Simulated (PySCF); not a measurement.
These 4 structures share the formula C6H13OP. Method: PBE0-D3(BJ)/def2-SVP geometry optimisation, gas phase (PySCF 2.14.0). Energies are electronic, without zero-point or thermal terms, for one conformer each. No frequencies were run at this level. Point groups hold within 0.08 Å.

Question: Rank from lowest to highest electronic energy at this level (kcal/mol).
A. `[CH2:1]=[CH:2][P@@:3]([CH3:4])(=[O:5])[CH:6]([CH3:7])[CH3:8]` with C1–C2–P3–C4 -124°, C2–P3–C6–C7 -66°
B. `[CH3:1][C:2]([CH3:3])=[P:4][CH2:5][CH2:6][CH2:7][OH:8]` with C2–P4–C5–C6 82°, P4–C5–C6–C7 70°, C5–C6–C7–O8 -55°, C6–C7–O8–H -53°
C. `[CH3:1][C@@H:2]1[CH2:3][CH2:4][P@@H:5](=[O:6])[C@@H:7]1[CH3:8]` with C1–C2–C3–C4 -177°, C2–C3–C4–P5 33°, C3–C4–P5–O6 -133°, C4–P5–C7–C8 105°
D. `[CH3:1][CH:2]([CH3:3])[P@@:4]1(=[O:5])[CH2:6][C@H:7]1[CH3:8]` with C1–C2–P4–O5 63°

Answer: C (0.0), A (12.1), D (23.6), B (37.2).

As drawn, the lowest has a P=O bond, which the highest lacks; the highest has an O–H bond, which the lowest lacks.

```json
{"SMILES": "C[C@@H]1CC[P@@H](=O)[C@@H]1C", "E (Eh)": "-652.25359", "E rel (kcal/mol)": "0.0", "dipole (D)": "4.30", "point group": "C1", "A, B, C (MHz)": "2621, 1357, 1114"}
{"SMILES": "C=C[P@@](C)(=O)C(C)C", "E (Eh)": "-652.23432", "E rel (kcal/mol)": "12.1", "dipole (D)": "3.70", "point group": "C1", "A, B, C (MHz)": "2240, 1426, 1142"}
{"SMILES": "CC(C)[P@@]1(=O)C[C@H]1C", "E (Eh)": "-652.21590", "E rel (kcal/mol)": "23.6", "dipole (D)": "3.98", "point group": "C1", "A, B, C (MHz)": "2264, 1370, 1162"}
{"SMILES": "CC(C)=PCCCO", "E (Eh)": "-652.19424", "E rel (kcal/mol)": "37.2", "dipole (D)": "3.05", "point group": "C1", "A, B, C (MHz)": "2819, 964.1, 860.4"}
```

Q: How do the relative energies change in single points at PBE0/pcSseg-1 (no added dispersion term) on the same geometries?

A: 
| SMILES | PBE0-D3(BJ)/def2-SVP (kcal/mol) | PBE0/pcSseg-1 (kcal/mol) | shift |
| --- | --- | --- | --- |
| C[C@@H]1CC[P@@H](=O)[C@@H]1C | 0.0 | 0.0 | 0.0 |
| C=C[P@@](C)(=O)C(C)C | 12.1 | 10.3 | -1.8 |
| CC(C)[P@@]1(=O)C[C@H]1C | 23.6 | 22.5 | -1.1 |
| CC(C)=PCCCO | 37.2 | 38.8 | +1.6 |

Each column counts from its own lowest isomer. The order is unchanged; the largest shift is 1.8 kcal/mol.

Wall-clock times with 21 atoms in the input: PBE0/pcSseg-1 NMR shielding (4 runs), 36 to 65 s each; PBE0-D3(BJ)/def2-SVP geometry optimisation (4 runs), 1.7 to 2.7 min each. They ran on one thread of various Arm Neoverse and Intel Xeon processors. The times give a sense of scale, and aren't a controlled comparison. The hosts were shared with other jobs.
